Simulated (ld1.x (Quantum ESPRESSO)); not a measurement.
## Ranking TM semilocal potentials for thorium (Th)

All share these settings but for the change named:

ld1.x (Quantum ESPRESSO) 7.5 input, shortened:

```
&input
   title='Th', zed=90., rel=1, dft='PBE', iswitch=3,
   config='[Rn] 5f0 6d2 7s2 7p0'
 /
 &inputp
   pseudotype=1, tm=.true., lloc=0,
   nlcc=.true., rcore=0.70
 /
4
7P  2  1   0.00   0.00  3.15  3.15  0.0
6D  3  2   2.00   0.00  3.00  3.00  0.0
5F  4  3   0.00   0.00  1.35  1.35  0.0
7S  1  0   2.00   0.00  3.45  3.45  0.0
 &test
   configts(1)='5f0 6d2 7s2 7p0'
 /
```

Cutoff: the first of the cutoffs (Ry, on a coarse ladder) from which the occupation-weighted sum of valence levels, in a spherical-Bessel basis at the reference potential, stays within 10 and 1 mRy of its value at 400 Ry; the density cutoff is not measured.

The base gives 8 Ry.

Of 10 variants that were run, those that failed, showed a ghost or another fault, or gave nearly equal values are left out.

A variant can come out equal or close to the base.

(1) Rank these variants from softest to hardest (loose cutoff).
A. wave 6d (bound): rc 3.00 bohr becomes 6d (bound): rc 1.92 bohr
B. wave 7s (bound): rc 3.45 bohr becomes 7s (bound): rc 2.82 bohr
C. wave 5f (bound): rc 1.35 bohr becomes 5f (bound): rc 1.72 bohr

Answers

(1) C (8 Ry), B (10 Ry), A (35 Ry).

Timing: 4 timed runs behind this took 2.3 to 2.4 s of wall time each, on one thread (processor not recorded).
